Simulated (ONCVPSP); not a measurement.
**Re (Z = 75): ONCV pseudisation with LDA (Perdew-Wang 92), scalar-relativistic reference atom.**

Input for ONCVPSP 4.0.1:

```
# ATOM AND REFERENCE CONFIGURATION
# atsym  z   nc   nv     iexc    psfile
  Re 75.00   12    3  -001012      upf
#
#   n    l    f
    1    0    2.00
    2    0    2.00
    2    1    6.00
    3    0    2.00
    3    1    6.00
    3    2   10.00
    4    0    2.00
    4    1    6.00
    4    2   10.00
    4    3   14.00
    5    0    2.00
    5    1    6.00
    5    2    5.00
    6    0    1.50
    6    1    0.50
#
# PSEUDOPOTENTIAL AND OPTIMIZATION
# lmax
    2
#
#   l,   rc,      ep,       ncon, nbas, qcut
    0    2.35    0.00    5    9    2.20
    1    3.40    0.00    4    8    2.80
    2    1.85    0.00    4    8    5.70
#
# LOCAL POTENTIAL
# lloc, lpopt,  rc(5),   dvloc0
    4    5    1.65    0.00
#
# VANDERBILT-KLEINMAN-BYLANDER PROJECTORs
# l, nproj, debl
    0    3    1.70
    1    2    2.40
    2    2    2.50
#
# MODEL CORE CHARGE
# icmod, fcfact, rcfact
    0    0.00    0.00
#
# LOG DERIVATIVE ANALYSIS
# epsh1, epsh2, depsh
   -2.00    5.00    0.02
#
# OUTPUT GRID
# rlmax, drl
    6.00    0.01
#
# TEST CONFIGURATIONS
# ncnf
    4
# nvcnf
#   n    l    f
    3
    5    2    5.00
    6    0    2.00
    6    1    0.00
#
    3
    5    2    5.00
    6    0    1.00
    6    1    0.00
#
    3
    5    2    5.00
    6    0    0.00
    6    1    0.00
#
    3
    5    2    4.00
    6    0    2.00
    6    1    0.00
#
```

Command:

```bash
oncvpsp.x < Re.dat > Re.out
```

Output (shortened: citation, most of the input echo, consistency checks and plot data are left out):

```
ONCVPSP  (Optimized Norm-Conservinng Vanderbilt PSeudopotential)
scalar-relativistic version 4.0.1

#   n    l    f        energy (Ha)
    1    0    2.00    -2.6315723E+03
    2    0    2.00    -4.5633481E+02
    2    1    6.00    -3.9837280E+02
    3    0    2.00    -1.0565707E+02
    3    1    6.00    -8.8569686E+01
    3    2   10.00    -6.9171371E+01
    4    0    2.00    -2.2049642E+01
    4    1    6.00    -1.6442898E+01
    4    2   10.00    -9.4095532E+00
    4    3   14.00    -1.5973785E+00
    5    0    2.00    -3.1744852E+00
    5    1    6.00    -1.7671591E+00
    5    2    5.00    -2.3400905E-01
    6    0    1.50    -2.4828121E-01
    6    1    0.50    -6.9589566E-02

Reference configufation results
  iterations    26
  all-electron total energy (Ha)   -1.66825145D+04

Begin loop to  construct optimized pseudo wave functions
and semi-local pseudopoentials for all angular momenta

   Wellstate for l =  0  n =  8
     eigenvalue =   1.4517
     asymptotic potential =   1.9517
     half-point radius =  5.0714

   Wellstate for l =  0  n =  9
     eigenvalue =   3.1517
     asymptotic potential =   3.6517
     half-point radius =  4.6521

Calculating optimized projector #   1

 for l=   0

    Fraction of norm inside rc  0.285969
    Optimizing pswf for qcut=   2.20 a_B^-1,  ecut=   2.42 Ha
    Residual kinetic energy error=  7.65D-03 Ha

    Energy error per electron        Cutoff
         Ha          eV             Ha
         0.01000     0.27211        2.25
         0.00100     0.02721        6.66
         0.00010     0.00272       17.86
         0.00001     0.00027       31.65

Calculating optimized projector #   2

 for l=   0

    Fraction of norm inside rc  0.128623
    Optimizing pswf for qcut=   2.20 a_B^-1,  ecut=   2.42 Ha
    Residual kinetic energy error=  1.47D-01 Ha

    Energy error per electron        Cutoff
         Ha          eV             Ha
         0.01000     0.27211        9.08
         0.00100     0.02721       45.79
         0.00010     0.00272       53.81
         0.00001     0.00027       58.94

Calculating optimized projector #   3

 for l=   0

    Fraction of norm inside rc  0.099794
    Optimizing pswf for qcut=   2.20 a_B^-1,  ecut=   2.42 Ha
    Residual kinetic energy error=  3.69D-01 Ha

    Energy error per electron        Cutoff
         Ha          eV             Ha
         0.01000     0.27211        9.17
         0.00100     0.02721       56.09
         0.00010     0.00272       67.95
         0.00001     0.00027       74.78

   Wellstate for l =  1  n =  9
     eigenvalue =   2.3304
     asymptotic potential =   2.8304
     half-point radius =  5.8208

Calculating optimized projector #   1

 for l=   1

    Fraction of norm inside rc  0.294437
    Optimizing pswf for qcut=   2.80 a_B^-1,  ecut=   3.91 Ha
    Residual kinetic energy error=  3.04D-05 Ha

    Energy error per electron        Cutoff
         Ha          eV             Ha
         0.01000     0.27211        0.60
         0.00100     0.02721        2.24
         0.00010     0.00272        3.51
         0.00001     0.00027        7.53

Calculating optimized projector #   2

 for l=   1

    Fraction of norm inside rc  0.217947
    Optimizing pswf for qcut=   2.80 a_B^-1,  ecut=   3.91 Ha
    Residual kinetic energy error=  5.00D-02 Ha

    Energy error per electron        Cutoff
         Ha          eV             Ha
         0.01000     0.27211        6.25
         0.00100     0.02721       19.80
         0.00010     0.00272       23.63
         0.00001     0.00027       29.31

   Wellstate for l =  2  n =  7
     eigenvalue =   2.2660
     asymptotic potential =   2.7660
     half-point radius =  3.7400

Calculating optimized projector #   1

 for l=   2

    Fraction of norm inside rc  0.561421
    Optimizing pswf for qcut=   5.70 a_B^-1,  ecut=  16.25 Ha
    Residual kinetic energy error=  2.69D-04 Ha

    Energy error per electron        Cutoff
         Ha          eV             Ha
         0.01000     0.27211       11.23
         0.00100     0.02721       14.47
         0.00010     0.00272       23.01
         0.00001     0.00027       62.47

Calculating optimized projector #   2

 for l=   2

    Fraction of norm inside rc  0.108004
    Optimizing pswf for qcut=   5.70 a_B^-1,  ecut=  16.25 Ha
    Residual kinetic energy error=  7.89D-04 Ha

    Energy error per electron        Cutoff
         Ha          eV             Ha
         0.01000     0.27211       12.53
         0.00100     0.02721       15.91
         0.00010     0.00272       23.67
         0.00001     0.00027       44.12

Construct Vanderbilt / Kleinmman-Bylander projectors

B matrix Hermiticity error, ll=   0
   1   2   -9.4907E-05
   1   3    1.7870E-04
   2   3    9.4785E-05

  Orthonormal projector coefficients -2.9775E+01  7.6306E+00  1.1542E+00

B matrix Hermiticity error, ll=   1
   1   2    5.6567E-05

  Orthonormal projector coefficients  4.4029E+00  5.4286E-01

B matrix Hermiticity error, ll=   2
   1   2   -2.5328E-04

  Orthonormal projector coefficients  2.0255E+00 -8.5609E-01

Pseudoatom total energy  -10.648209

Diagnostic tests using Vanderbilt-Kleinman-Bylander pseudopotentials
  1 or more projectors used as specified by nproj input data

   l    rcore       rmatch      e in        delta e   norm test  slope test

   0   2.3615414   2.4332429  -0.2482812  -0.0000005   1.0000263   1.0000067
   0   2.3615414   2.4332429   1.4517188   0.0000007   1.0001971   1.0001971
   0   2.3615414   2.4332429   3.1517188   0.0000488   1.0002569   1.0002569

   1   3.4015149   3.5047923  -0.0695896  -0.0000000   1.0000042   0.9999807
   1   3.4015149   3.5047923   2.3304104   0.0000163   1.0000542   1.0000542

   2   1.8589869   1.9154298  -0.2340090  -0.0000044   1.0000564   1.0000469
   2   1.8589869   1.9154298   2.2659909  -0.0000177   1.0003871   1.0003871

 Testing for bound ghosts
   n   l    E NL Schr. Eq   E Basis Diag.   E Cutoff

       0                       -3.268116     79.84  WARNING - GHOST(-)
   1   0       -0.248282       -0.244775     79.84

   2   1       -0.069590       -0.066624     26.00

   3   2       -0.234013       -0.230781     99.59

 Testing for highly-localized positive-energy ghosts
       l    <radius>/rc     E Basis Diag.   E Cutoff

       0        0.296528        0.830175     79.84  WARNING - GHOST(+)

       0        0.562879       14.861552     79.84  WARNING - GHOST(+)

       0        0.327620       28.417826     79.84  WARNING - GHOST(+)

       1        0.408029        1.591163     26.00  WARNING - GHOST(+)

Test configuration 0

   n   l     f        eae           eps        diff
   1   0  2.0000-2631.57228542
   2   0  2.0000 -456.33480514
   2   1  6.0000 -398.37279512
   3   0  2.0000 -105.65707467
   3   1  6.0000  -88.56968612
   3   2 10.0000  -69.17137073
   4   0  2.0000  -22.04964248
   4   1  6.0000  -16.44289803
   4   2 10.0000   -9.40955320
   4   3 14.0000   -1.59737849
   5   0  2.0000   -3.17448521
   5   1  6.0000   -1.76715913
   5   2  5.0000   -0.23400905   -0.23401340   -4.35D-06
   6   0  1.5000   -0.24828121   -0.24828174   -5.22D-07
   6   1  0.5000   -0.06958957   -0.06958958   -1.21D-08

    Total energies and differences
      AE_ref= -1.66825145D+04  AE_tst= -1.66825145D+04  dif=  0.00D+00
      PS_ref= -1.06482089D+01  PS_tst= -1.06482089D+01  dif= -3.55D-15
      PSP excitation error=  3.55D-15

Test configuration 1

   n   l     f        eae           eps        diff
   1   0  2.0000-2631.53986950
   2   0  2.0000 -456.30290666
   2   1  6.0000 -398.34090287
   3   0  2.0000 -105.62502187
   3   1  6.0000  -88.53763731
   3   2 10.0000  -69.13936843
   4   0  2.0000  -22.01752070
   4   1  6.0000  -16.41078322
   4   2 10.0000   -9.37746428
   4   3 14.0000   -1.56529910
   5   0  2.0000   -3.14236727
   5   1  6.0000   -1.73499862
   5   2  5.0000   -0.20471244   -0.20468486    2.76D-05
   6   0  2.0000   -0.22617256   -0.22629668   -1.24D-04

    Total energies and differences
      AE_ref= -1.66825145D+04  AE_tst= -1.66826024D+04  dif= -8.79D-02
      PS_ref= -1.06482089D+01  PS_tst= -1.07361850D+01  dif= -8.80D-02
      PSP excitation error=  4.66D-05

Test configuration 2

   n   l     f        eae           eps        diff
   1   0  2.0000-2631.82983985
   2   0  2.0000 -456.59081966
   2   1  6.0000 -398.62888539
   3   0  2.0000 -105.91323188
   3   1  6.0000  -88.82584800
   3   2 10.0000  -69.42741595
   4   0  2.0000  -22.30585992
   4   1  6.0000  -16.69910174
   4   2 10.0000   -9.66569605
   4   3 14.0000   -1.85350065
   5   0  2.0000   -3.43071725
   5   1  6.0000   -2.02387899
   5   2  5.0000   -0.48535890   -0.48454266    8.16D-04
   6   0  1.0000   -0.47751631   -0.47723485    2.81D-04

    Total energies and differences
      AE_ref= -1.66825145D+04  AE_tst= -1.66822530D+04  dif=  2.61D-01
      PS_ref= -1.06482089D+01  PS_tst= -1.03866687D+01  dif=  2.62D-01
      PSP excitation error= -5.60D-05

Test configuration 3

   n   l     f        eae           eps        diff
   1   0  2.0000-2632.16025490
   2   0  2.0000 -456.91843432
   2   1  6.0000 -398.95660407
   3   0  2.0000 -106.24090346
   3   1  6.0000  -89.15352223
   3   2 10.0000  -69.75492045
   4   0  2.0000  -22.63359971
   4   1  6.0000  -17.02681181
   4   2 10.0000   -9.99328217
   4   3 14.0000   -2.18090058
   5   0  2.0000   -3.75745184
   5   1  6.0000   -2.35028349
   5   2  5.0000   -0.79843369   -0.79582748    2.61D-03

    Total energies and differences
      AE_ref= -1.66825145D+04  AE_tst= -1.66816403D+04  dif=  8.74D-01
      PS_ref= -1.06482089D+01  PS_tst= -9.77473437D+00  dif=  8.73D-01
      PSP excitation error=  6.77D-04

Test configuration 4

   n   l     f        eae           eps        diff
   1   0  2.0000-2631.93495882
   2   0  2.0000 -456.70057913
   2   1  6.0000 -398.73850400
   3   0  2.0000 -106.02114137
   3   1  6.0000  -88.93376080
   3   2 10.0000  -69.53587621
   4   0  2.0000  -22.41337083
   4   1  6.0000  -16.80669076
   4   2 10.0000   -9.77349526
   4   3 14.0000   -1.96080142
   5   0  2.0000   -3.53417101
   5   1  6.0000   -2.12051666
   5   2  4.0000   -0.55499227   -0.55608032   -1.09D-03
   6   0  2.0000   -0.51238511   -0.51193078    4.54D-04

    Total energies and differences
      AE_ref= -1.66825145D+04  AE_tst= -1.66822280D+04  dif=  2.86D-01
      PS_ref= -1.06482089D+01  PS_tst= -1.03613551D+01  dif=  2.87D-01
      PSP excitation error= -4.21D-04
```

Note: ghosts flagged at negative energy: s at -88.9 eV; GHOST(+) flagged for s at 22.6 eV, p at 43.3 eV, s at 404.4 eV. A true bound ghost makes a file unfit for plane-wave use.

The run took about 4.5 s on one core of a shared server CPU.
